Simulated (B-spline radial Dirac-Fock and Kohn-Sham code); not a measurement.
The computed values come from a radial B-spline solver: Dirac-Fock densities.

Q: This computed X-ray form factor belongs to an atom or ion in its tabulated ground configuration. Which?

```csv
sin θ/λ (Å⁻¹),f₀
0.06,69.841
0.13,69.262
0.16,68.887
0.36,64.696
0.43,62.666
0.53,59.429
0.65,55.240
1.17,38.274
2.6,16.867
```

A: Bh³⁷⁺, with 70 electrons in [Xe] 4f14 5d2. f₀ tends to the number of electrons as s goes to zero, which the first rows give only roughly, and the rate of fall reflects the nuclear charge, 107.

Q: This computed X-ray form factor belongs to an atom or ion in its tabulated ground configuration. Which?

```
sin θ/λ (Å⁻¹)      f₀
          0.1  80.064
          0.2  74.993
         0.29  69.085
         0.34  65.684
         0.41  61.075
         0.59  50.850
         0.85  40.080
         1.22  29.910
         2.11  16.756
```

A: U¹⁰⁺, with 82 electrons in [Xe] 4f14 5d10 6s2 6p2. f₀ tends to the number of electrons as s goes to zero, which the first rows give only roughly, and the rate of fall reflects the nuclear charge, 92.

Q: This computed X-ray form factor belongs to an atom or ion in its tabulated ground configuration. Which?

```tsv
sin θ/λ (Å⁻¹)	f₀
0.6	7.172
0.7	6.904
1	5.981
1.1	5.654
1.2	5.326
1.6	4.093
2	3.101
2.5	2.260
5	1.091
```

A: Ni²⁰⁺, with 8 electrons in [He] 2s2 2p4. f₀ tends to the number of electrons as s goes to zero, which the first rows give only roughly, and the rate of fall reflects the nuclear charge, 28.

Q: This computed X-ray form factor belongs to an atom or ion in its tabulated ground configuration. Which?

```
sin θ/λ (Å⁻¹)      f₀
         0.09  41.926
         0.19  41.670
         0.28  41.289
         0.34  40.959
         0.42  40.428
          0.5  39.802
         1.08  33.221
         1.58  26.712
         4.97   8.930
```

A: Hs⁶⁶⁺, with 42 electrons in [Kr] 4d6. f₀ tends to the number of electrons as s goes to zero, which the first rows give only roughly, and the rate of fall reflects the nuclear charge, 108.

Q: This computed X-ray form factor belongs to an atom or ion in its tabulated ground configuration. Which?

```
sin θ/λ (Å⁻¹)      f₀
          0.1  24.979
         0.15  24.952
         0.23  24.887
         0.29  24.821
         0.45  24.573
         0.56  24.343
         2.07  17.812
         2.57  15.168
         3.98   9.337
```

A: Fm⁷⁵⁺, with 25 electrons in [Ar] 3d7. f₀ tends to the number of electrons as s goes to zero, which the first rows give only roughly, and the rate of fall reflects the nuclear charge, 100.
